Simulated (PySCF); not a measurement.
## MP2, SCS-MP2 and SOS-MP2 from spin components

System: HN₂ (SMILES N#[NH+]), charge +1, singlet, at a GFN2-xTB geometry. Level: MP2/cc-pVDZ (PySCF). Sums are taken with unrounded values, so a last digit can differ.

Here is a job for PySCF.
```python
from pyscf import gto, scf, mp

mol = gto.Mole()
mol.atom = '''
    N    -0.00000000   -0.00000000   -0.43539476
    N     0.00000000    0.00000000    0.64482984
    H    -0.00000000   -0.00000000   -1.46604558
'''
mol.basis = 'cc-pvdz'
mol.charge = 1
mol.verbose = 4
mol.build()

mf = scf.RHF(mol)
mf.kernel()

pt = mp.MP2(mf)
pt.kernel()
print('E(MP2) = %.10f' % pt.e_tot)
```

It gave an SCF energy of -109.148130 Eh, a same-spin correlation energy of -0.081061 Eh and an opposite-spin one of -0.232357 Eh.

Problem. Work out the MP2, SCS-MP2 (6/5 and 1/3) and SOS-MP2 (1.3 and 0) correlation and total energies.

Solution. MP2: -0.232357 + (-0.081061) = -0.313418 Eh, total -109.461548 Eh, as the program printed. SCS-MP2: 1.2 × (-0.232357) + (-0.081061)/3 = -0.305849 Eh, total -109.453978 Eh. SOS-MP2: 1.3 × (-0.232357) = -0.302064 Eh, total -109.450194 Eh. Opposite spins carry 74 % of the MP2 correlation; same-spin pairs are already kept apart by exchange.
